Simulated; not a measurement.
Correlation energies from several functionals, in hartree. Species: Og [Rn] 5f14 6d10 7s2 7p6; Ge2+ [Ar] 3d10 4s2. Calculated with a radial shooting solver on a logarithmic mesh with Libxc functionals: non-relativistic Kohn-Sham, exchange-only LDA, spin-polarised, spherical densities, point nucleus. Every spin shell is full or empty, so the densities are truly spherical. Functionals are evaluated on that one density, not self-consistently.

functional       Og     Ge2+
PW92        -12.883  -2.7661
VWN5        -12.931  -2.7791
PZ          -12.904  -2.7625
Wigner      -6.4039  -1.6035
Chachiyo    -12.758  -2.7256
LYP         -6.5797  -1.4781
PW91        -8.3857  -1.5820
AM05        -12.232  -2.5503
revTPSS     -7.9026  -1.4801
SCAN        -7.9073  -1.4705
B95         -9.8514  -1.7601

Cost: of two timed runs behind this, the shorter needed 0.2 s of wall time and the longer 0.42 s, on one thread (processor not recorded).
